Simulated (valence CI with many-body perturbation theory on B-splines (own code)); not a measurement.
## E1 transitions of Hs XCV

Level of theory: relativistic CI+MBPT: four valence electrons over a frozen Dirac-Fock core [Ne], radial functions for each j: 11 s, 11 p, 9 d, 7 f, 5 g, 2 h, 1 i, with the one-electron correlation potential Σ1 (screened to all orders), the two-electron term Σ2, the three-electron term Σ3, Breit, model QED; selected single and double excitations, second order for the rest (own B-spline code, finite nucleus).

No measured spectrum was set against this ion. As an estimate, large intervals hold to a few tenths of a per cent, small ones and those within an open d or f shell to about a per cent.

Lines 151 to 200 of 274 in falling wavelength, among levels below 6243.2 eV, chosen from the strongest by gf and those to the six lowest levels. Wavelengths and rates use the calculated energies. Electric multipoles are in the length gauge, E1 and E2 with the static RPA response of the core. Weak lines are less certain than strong ones. Lines between different terms over intervals too small for the method are left out, as are lines whose strength nearly cancels. The highest levels of a list are the least certain.

Levels are named by their leading jj configuration (3d3/2^4 stands for four electrons in 3d with j = 3/2), which in mixed levels can hold well under half, so a name can repeat and another be missing. Letters in brackets count levels of one name in rising energy.

| λ vac (nm) | Upper | Lower | A (s⁻¹) | S (a.u.) with core polarisation | S without |
| --- | --- | --- | --- | --- | --- |
| 0.4446 | (3p1/2^2 3p3/2^2) J=0 | (3s 3p1/2^2 3p3/2) J=1 | 2.91e+13 | 1.26e-03 | 1.27e-03 |
| 0.4442 | (3s 3p1/2 3p3/2 3d5/2) J=3 [d] | (3s^2 3p1/2 3d5/2) J=3 | 2.90e+13 | 8.79e-03 | 8.88e-03 |
| 0.4442 | (3s 3p1/2 3p3/2^2) J=1 [a] | (3s^2 3p1/2 3p3/2) J=1 | 2.47e+13 | 3.20e-03 | 3.23e-03 |
| 0.4441 | (3s 3p1/2 3p3/2 3d3/2) J=3 [b] | (3s^2 3p1/2 3d3/2) J=2 | 4.03e+13 | 1.22e-02 | 1.23e-02 |
| 0.4440 | (3s 3p1/2 3p3/2 3d5/2) J=2 [c] | (3s^2 3p1/2 3d5/2) J=2 | 8.19e+12 | 1.77e-03 | 1.78e-03 |
| 0.4435 | (3s 3p1/2 3p3/2 3d3/2) J=2 [b] | (3s 3p1/2^2 3p3/2) J=2 | 2.39e+12 | 5.15e-04 | 5.18e-04 |
| 0.4435 | (3s 3p1/2 3p3/2 3d5/2) J=3 [d] | (3s^2 3p1/2 3d5/2) J=2 | 4.66e+13 | 1.40e-02 | 1.42e-02 |
| 0.4434 | (3p1/2^2 3p3/2 3d3/2) J=1 | (3s 3p1/2^2 3d3/2) J=1 | 1.00e+13 | 1.30e-03 | 1.31e-03 |
| 0.4433 | (3s 3p1/2 3p3/2 3d5/2) J=1 [c] | (3s^2 3p1/2 3d5/2) J=2 | 5.41e+12 | 6.97e-04 | 7.04e-04 |
| 0.4427 | (3s 3p1/2 3p3/2 3d3/2) J=1 [b] | (3s^2 3p1/2 3d3/2) J=2 | 4.04e+13 | 5.19e-03 | 5.24e-03 |
| 0.4424 | (3p1/2^2 3p3/2 3d3/2) J=3 | (3s 3p1/2^2 3d3/2) J=2 | 1.10e+14 | 3.31e-02 | 3.34e-02 |
| 0.4422 | (3s 3p1/2 3p3/2 3d3/2) J=3 [c] | (3s^2 3p1/2 3d3/2) J=2 | 7.77e+13 | 2.32e-02 | 2.35e-02 |
| 0.4421 | (3s 3p1/2 3p3/2 3d3/2) J=1 [b] | (3s 3p1/2^2 3p3/2) J=1 | 5.37e+12 | 6.87e-04 | 6.94e-04 |
| 0.4419 | (3s 3p1/2 3p3/2^2) J=1 [b] | (3s^2 3p1/2 3p3/2) J=2 | 1.12e+14 | 1.43e-02 | 1.44e-02 |
| 0.4419 | (3s 3p1/2 3p3/2 3d3/2) J=1 [c] | (3s^2 3p1/2 3d3/2) J=2 | 8.51e+13 | 1.09e-02 | 1.10e-02 |
| 0.4413 | (3s 3p1/2 3p3/2 3d3/2) J=1 [c] | (3s 3p1/2^2 3p3/2) J=1 | 2.92e+10 | 3.71e-06 | 3.75e-06 |
| 0.4412 | (3s 3p1/2 3p3/2 3d5/2) J=2 [d] | (3s^2 3p1/2 3d5/2) J=3 | 8.85e+13 | 1.88e-02 | 1.90e-02 |
| 0.4412 | (3s 3p1/2 3p3/2 3d3/2) J=2 [c] | (3s 3p1/2^2 3p3/2) J=2 | 9.76e+12 | 2.07e-03 | 2.09e-03 |
| 0.4405 | (3s 3p1/2 3p3/2 3d5/2) J=2 [d] | (3s^2 3p1/2 3d5/2) J=2 | 2.41e+13 | 5.09e-03 | 5.15e-03 |
| 0.4404 | (3s 3p1/2 3p3/2 3d3/2) J=2 [d] | (3s^2 3p1/2 3d3/2) J=2 | 3.22e+13 | 6.79e-03 | 6.86e-03 |
| 0.4400 | (3s 3p1/2 3p3/2^2) J=1 [b] | (3s^2 3p1/2 3p3/2) J=1 | 2.53e+13 | 3.19e-03 | 3.22e-03 |
| 0.4398 | (3s 3p1/2 3p3/2 3d3/2) J=2 [d] | (3s 3p1/2^2 3p3/2) J=1 | 5.74e+12 | 1.20e-03 | 1.21e-03 |
| 0.4396 | (3s 3p1/2 3p3/2 3d3/2) J=2 [f] | (3s^2 3p1/2 3d3/2) J=1 | 2.44e+14 | 5.11e-02 | 5.16e-02 |
| 0.4384 | (3s 3p1/2 3p3/2 3d3/2) J=3 [b] | (3s 3p1/2^2 3p3/2) J=2 | 6.54e+13 | 1.90e-02 | 1.92e-02 |
| 0.4378 | (3s^2 3p3/2 3d3/2) J=3 | (3s^2 3p1/2 3p3/2) J=2 | 9.13e+13 | 2.65e-02 | 2.68e-02 |
| 0.4369 | (3s 3p1/2 3p3/2 3d3/2) J=1 [b] | (3s 3p1/2^2 3p3/2) J=2 | 6.76e+13 | 8.35e-03 | 8.44e-03 |
| 0.4365 | (3s 3p1/2 3p3/2 3d3/2) J=3 [c] | (3s 3p1/2^2 3p3/2) J=2 | 3.03e+13 | 8.71e-03 | 8.81e-03 |
| 0.4362 | (3s 3p1/2 3p3/2 3d3/2) J=1 [c] | (3s 3p1/2^2 3p3/2) J=2 | 2.83e+13 | 3.48e-03 | 3.52e-03 |
| 0.4360 | (3s 3p1/2 3d3/2^2) J=1 [a] | (3s 3p1/2^2 3d3/2) J=2 | 6.89e+13 | 8.46e-03 | 8.56e-03 |
| 0.4356 | (3s^2 3d3/2 3d5/2) J=3 | (3s^2 3p1/2 3d5/2) J=3 | 1.25e+14 | 3.57e-02 | 3.61e-02 |
| 0.4355 | (3s 3p1/2 3p3/2 3d3/2) J=2 [e] | (3s^2 3p1/2 3d3/2) J=2 | 6.28e+13 | 1.28e-02 | 1.29e-02 |
| 0.4349 | (3s^2 3d3/2 3d5/2) J=3 | (3s^2 3p1/2 3d5/2) J=2 | 5.94e+13 | 1.69e-02 | 1.71e-02 |
| 0.4349 | (3s 3p1/2 3p3/2 3d3/2) J=2 [e] | (3s 3p1/2^2 3p3/2) J=1 | 5.34e+13 | 1.08e-02 | 1.10e-02 |
| 0.4347 | (3s 3p1/2 3p3/2 3d3/2) J=2 [d] | (3s 3p1/2^2 3p3/2) J=2 | 1.13e+14 | 2.29e-02 | 2.31e-02 |
| 0.4344 | (3s^2 3p3/2 3d3/2) J=1 | (3s^2 3p1/2 3p3/2) J=2 | 1.13e+13 | 1.37e-03 | 1.39e-03 |
| 0.4342 | (3s 3p1/2 3p3/2 3d3/2) J=1 [d] | (3s^2 3p1/2 3d3/2) J=2 | 1.33e+12 | 1.61e-04 | 1.63e-04 |
| 0.4341 | (3s^2 3d3/2 3d5/2) J=4 | (3s^2 3p1/2 3d5/2) J=3 | 1.55e+14 | 5.64e-02 | 5.70e-02 |
| 0.4340 | (3s 3p1/2 3d3/2^2) J=1 [a] | (3s 3p1/2^2 3d3/2) J=1 | 5.61e+13 | 6.79e-03 | 6.87e-03 |
| 0.4339 | (3s^2 3p3/2 3d3/2) J=2 | (3s^2 3p1/2 3p3/2) J=2 | 1.81e+14 | 3.64e-02 | 3.68e-02 |
| 0.4338 | (3s 3p1/2 3d3/2^2) J=1 [b] | (3s 3p1/2^2 3d3/2) J=2 | 2.37e+13 | 2.86e-03 | 2.89e-03 |
| 0.4336 | (3s 3p1/2 3p3/2 3d3/2) J=1 [d] | (3s 3p1/2^2 3p3/2) J=1 | 2.08e+14 | 2.51e-02 | 2.53e-02 |
| 0.4335 | (3s^2 3d3/2 3d5/2) J=2 | (3s^2 3p1/2 3d5/2) J=3 | 4.41e+13 | 8.88e-03 | 8.97e-03 |
| 0.4334 | (3s 3p1/2 3d3/2^2) J=0 | (3s 3p1/2^2 3d3/2) J=1 | 1.64e+14 | 6.59e-03 | 6.66e-03 |
| 0.4334 | (3s^2 3d3/2^2) J=0 [b] | (3s^2 3p1/2 3d3/2) J=1 | 3.56e+14 | 1.43e-02 | 1.44e-02 |
| 0.4328 | (3s^2 3d3/2 3d5/2) J=2 | (3s^2 3p1/2 3d5/2) J=2 | 1.41e+14 | 2.83e-02 | 2.86e-02 |
| 0.4328 | (3s 3p1/2 3d3/2^2) J=2 [b] | (3s 3p1/2^2 3d3/2) J=2 | 1.81e+14 | 3.63e-02 | 3.67e-02 |
| 0.4327 | (3s^2 3d3/2^2) J=0 [a] | (3s 3p1/2^2 3p3/2) J=1 | 1.47e+14 | 5.86e-03 | 5.92e-03 |
| 0.4326 | (3s^2 3p3/2 3d3/2) J=0 | (3s^2 3p1/2 3p3/2) J=1 | 1.51e+14 | 6.02e-03 | 6.09e-03 |
| 0.4325 | (3s^2 3p3/2 3d3/2) J=1 | (3s^2 3p1/2 3p3/2) J=1 | 1.88e+14 | 2.25e-02 | 2.28e-02 |
| 0.4320 | (3s^2 3p3/2 3d3/2) J=2 | (3s^2 3p1/2 3p3/2) J=1 | 5.79e+13 | 1.15e-02 | 1.17e-02 |

Cost: the calculation behind this took 3.3 min of wall time on one thread of Arm Neoverse V1. The host was shared with other jobs.
